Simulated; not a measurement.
Coupled-cluster run, `c1ccc[cH+]cc1`.

```yaml
crystal:
  periodic: [false, false, false]
  atoms:
    - {symbol: C, position_ang: [-0.535834, -1.145821, 0.980874]}
    - {symbol: C, position_ang: [0.836068, -0.929293, 0.999802]}
    - {symbol: C, position_ang: [1.578351, -0.012866, 0.265984]}
    - {symbol: C, position_ang: [1.132116, 0.913181, -0.668173]}
    - {symbol: C, position_ang: [-0.166600, 1.151532, -1.099264]}
    - {symbol: C, position_ang: [-1.339895, 0.522828, -0.702492]}
    - {symbol: C, position_ang: [-1.504217, -0.499511, 0.223338]}
    - {symbol: H, position_ang: [-0.899275, -1.923035, 1.646131]}
    - {symbol: H, position_ang: [1.403139, -1.559684, 1.677857]}
    - {symbol: H, position_ang: [2.648914, -0.021548, 0.446373]}
    - {symbol: H, position_ang: [1.900009, 1.532595, -1.121362]}
    - {symbol: H, position_ang: [-0.279559, 1.932540, -1.844912]}
    - {symbol: H, position_ang: [-2.248707, 0.877365, -1.179019]}
    - {symbol: H, position_ang: [-2.524510, -0.838292, 0.374843]}
basis:
  gaussian: {orbitals: def2-TZVPP}
total_charge: 1
correlation: {method: ccsd_t}
output: {orbitals: {seedname: orbitals}}
```

```sh
$ dft run in.yaml --threads 2 --pin off --events-out ev --progress --plain --max-ram 32768MiB --backend cuda --devices 0, --max-vram 18GiB
```

The program prints (abridged):

```
Functional definition: HF
1904 factors; integrals over basis functions are off by at most 7.2e-4 eV
mean field evaluation 1: about -7313.8428 eV, gradient 4.4e1 eV
mean field evaluation 2: about -7314.2358 eV, gradient 4.4e1 eV
mean field evaluation 4: about -7319.4923 eV, gradient 4.2e0 eV
mean field evaluation 8: about -7319.5504 eV, gradient 6.3e-2 eV
mean field -7319.55045069 eV, -268.9885176933 hartree, gradient 1.1e-6 eV, S^2 0.000000; 0 other end points of the search recorded, 0 dependent functions left out; unrestricted orbitals would lower it
7 core orbitals not correlated: weight in the atoms' cores, before any rotation towards them, 1.000 or more for the frozen orbitals, at most 0.000 for the correlated occupied ones
reference -7319.55045069 eV, -268.9885176933 hartree; 17, 17 occupied and 291, 291 virtual orbitals, 1904 factors
second order -29.23506540 eV of doubles, -0.00000000 eV of singles
cycle   1  -29.07261279 eV  change    1.6e-1 eV  update   1.3e-1
cycle   2  -29.86997717 eV  change   -8.0e-1 eV  update   4.2e-2
cycle   3  -30.03745368 eV  change   -1.7e-1 eV  update   1.5e-2
cycle   4  -30.03288332 eV  change    4.6e-3 eV  update   3.4e-3
cycle   5  -30.03344698 eV  change   -5.6e-4 eV  update   1.1e-3
cycle   6  -30.03388129 eV  change   -4.3e-4 eV  update   2.4e-4
cycle   7  -30.03379517 eV  change    8.6e-5 eV  update   6.9e-5
cycle   8  -30.03380387 eV  change   -8.7e-6 eV  update   1.8e-5
perturbative correction -1.63275413 eV, -0.0600026075 hartree
Total energy: -7351.21700868 eV, -270.1522422352 hartree
```

Hardware: 2 threads of an AMD EPYC 7R13 on a shared host and a share of an NVIDIA H100 80 GB. Wall time 13 s, peak host memory 0.85 GiB.

Correlation energy per correlated electron: -0.931 eV. T1 diagnostic: 0.0104.
